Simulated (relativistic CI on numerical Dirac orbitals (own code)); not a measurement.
**Bk24+: computed level list**

These numbers are calculated, not measured: Dirac-Coulomb-Breit CI, orbitals from a KLI potential per configuration, model QED (radiative potential, 1s self-energy scaled to tabulated hydrogen-like ionisation energies), unscaled Slater integrals (own radial code, finite nucleus).

Configuration list (outside the closed core [Kr] 4d10 4f14): 5s2.5p6.5d5, 5s2.5p6.5d4.5f, 5s2.5p5.5d6, 5s2.5p6.5d4.6s, 5s2.5p6.5d4.5g, 5s.5p6.5d6, 5s2.5p5.5d5.5f, 5s2.5p6.5d4.6p, 5s2.5p6.5d3.5f.6s, 5s2.5p5.5d5.5g, 5s2.5p6.5d3.6s.6p, 5s.5p6.5d5.5f, 5s2.5p6.5d4.6d, 5s2.5p6.5d4.7s, 5s2.5p6.5d3.6s2, 5s2.5p6.5d2.5f.6s2, 5s2.5p6.5d2.5g.6s2, 5s2.5p5.5d3.5f.6s2, 5p6.5d7, 5p5.5d8, 5p5.5d7.5f. Double excitations out of closed p, d and f shells are left out; levels of such configurations are missing from the list, as are those of other unlisted configurations, and high levels can miss mixing partners. These lack a partner that the ground configuration has and come out too high: 5s2.5p5.5d5.5g.

The lowest level is 5s2.5p6.5d5 4P_5/2, with 26 % of that term; Hund's rules for 5s2.5p6.5d5 give 6S with J = 5/2, of which the calculation keeps J, while another term leads.

```tsv
No.	Configuration	Term	J	E (cm⁻¹)	%	Landé g	jj configuration (%)
1	5s2.5p6.5d5	4P	5/2	0	26	1.326	5d5/2 (94)
2	5s2.5p6.5d5	6S	5/2	89359	37	1.341	5d3/2^3 5d5/2^2 (90)
3	5s2.5p6.5d5	4G	7/2	114614	34	1.167	5d3/2^3 5d5/2^2 (98)
4	5s2.5p6.5d5	4D	3/2	118677	41	1.178	5d3/2^3 5d5/2^2 (97)
5	5s2.5p6.5d5	2H	11/2	118782	42	1.112	5d3/2^3 5d5/2^2 (98)
6	5s2.5p6.5d5	4G	9/2	128225	30	1.142	5d3/2^3 5d5/2^2 (96)
7	5s2.5p6.5d5	2D	5/2	135639	29	1.137	5d3/2^3 5d5/2^2 (92)
8	5s2.5p6.5d5	4P	1/2	142065	42	1.777	5d3/2^3 5d5/2^2 (90)
9	5s2.5p6.5d5	2F	7/2	145013	39	1.079	5d3/2^3 5d5/2^2 (96)
10	5s2.5p6.5d5	2D	3/2	181337	58	0.786	5d3/2^3 5d5/2^2 (87)
11	5s2.5p6.5d5	6S	5/2	204470	31	1.296	5d3/2^2 5d5/2^3 (89)
12	5s2.5p6.5d5	4D	7/2	220567	52	1.218	5d3/2^2 5d5/2^3 (98)
13	5s2.5p6.5d5	2I	11/2	222674	50	1.092	5d3/2^2 5d5/2^3 (98)
14	5s2.5p6.5d5	4G	9/2	226918	59	1.148	5d3/2^2 5d5/2^3 (95)
15	5s2.5p6.5d5	4D	1/2	234597	76	0.508	5d3/2^2 5d5/2^3 (96)
16	5s2.5p6.5d5	2I	13/2	234708	99	1.075	5d3/2^2 5d5/2^3 (99)
17	5s2.5p6.5d5	2F	5/2	241601	42	1.017	5d3/2^2 5d5/2^3 (96)
18	5s2.5p6.5d5	4P	3/2	242169	53	1.182	5d3/2^2 5d5/2^3 (96)
19	5s2.5p6.5d5	2H	9/2	255976	51	1.112	5d3/2^2 5d5/2^3 (99)
20	5s2.5p6.5d5	2G	7/2	257998	60	0.991	5d3/2^2 5d5/2^3 (98)
21	5s2.5p6.5d5	4F	5/2	263597	64	1.053	5d3/2^2 5d5/2^3 (97)
22	5s2.5p6.5d5	2D	3/2	264168	85	0.859	5d3/2^2 5d5/2^3 (87)
23	5s2.5p6.5d5	4P	1/2	277421	43	1.796	5d3/2^2 5d5/2^3 (83)
24	5s2.5p6.5d5	2G	7/2	278600	45	1.042	5d3/2^2 5d5/2^3 (95)
25	5s2.5p6.5d5	2G	9/2	294343	77	1.105	5d3/2^2 5d5/2^3 (96)
26	5s2.5p6.5d5	2P	3/2	324684	74	1.192	5d3/2^2 5d5/2^3 (96)
27	5s2.5p6.5d5	2D	5/2	331502	64	1.248	5d3/2^2 5d5/2^3 (74)
28	5s2.5p6.5d5	2F	5/2	342500	32	1.175	5d3/2 5d5/2^4 (80)
29	5s2.5p6.5d5	2F	7/2	358934	29	1.193	5d3/2 5d5/2^4 (98)
30	5s2.5p6.5d5	2H	11/2	363526	56	1.076	5d3/2 5d5/2^4 (98)
31	5s2.5p6.5d5	2D	3/2	366359	31	0.988	5d3/2 5d5/2^4 (96)
32	5s2.5p6.5d5	2G	9/2	377243	55	1.119	5d3/2 5d5/2^4 (95)
33	5s2.5p6.5d5	2D	5/2	387565	62	1.114	5d3/2 5d5/2^4 (90)
34	5s2.5p6.5d5	2G	7/2	392954	54	1.010	5d3/2 5d5/2^4 (96)
35	5s2.5p6.5d5	2P	1/2	409534	53	1.247	5d3/2 5d5/2^4 (89)
36	5s2.5p6.5d5	2D	3/2	446471	75	0.865	5d3/2 5d5/2^4 (94)
37	5s2.5p6.5d5	2D	5/2	497801	42	1.159	5d5/2^5 (94)
38	5s2.5p5.5d6	6F°	11/2	1029398	42	1.314	5p3/2^3 5d5/2^2 (89)
39	5s2.5p5.5d6	2D°	5/2	1047062	29	1.298	5p3/2^3 5d5/2^2 (93)
40	5s2.5p5.5d6	4D°	7/2	1048252	37	1.306	5p3/2^3 5d5/2^2 (86)
41	5s2.5p5.5d6	4F°	9/2	1055816	40	1.295	5p3/2^3 5d5/2^2 (90)
42	5s2.5p5.5d6	2P°	1/2	1076550	38	1.210	5p3/2^3 5d5/2^2 (92)
43	5s2.5p5.5d6	2D°	5/2	1092485	11	1.192	5p3/2^3 5d5/2^2 (47)
44	5s2.5p5.5d6	4D°	7/2	1101761	32	1.236	5p3/2^3 5d5/2^2 (84)
45	5s2.5p5.5d6	2P°	3/2	1108618	20	1.598	5p3/2^3 5d5/2^2 (68)
```

Energies count from the lowest computed level; ° marks odd parity. Filled j subshells are mostly left out of the jj labels.

The mean weight of the leading LS term, summed over parents, in these 45 levels is 48 %, and that of the leading jj configuration (from the same eigenvectors) 91 %, so jj coupling describes them better and the LS labels are nominal.

At this charge energies of transitions that change n are usually good to better than 1 %, and those within a shell (Δn = 0) to a few per cent. Terms inside the open d or f shell come out 10 to 20 % too wide with unscaled integrals.

LS names give the leading component of a level, which can be under half, so a name can repeat, a term be missing and a line seem to break the LS rules.

Run time: the run behind this took 31 s on one thread of Arm Neoverse N1. The host was shared, so the time is rough.
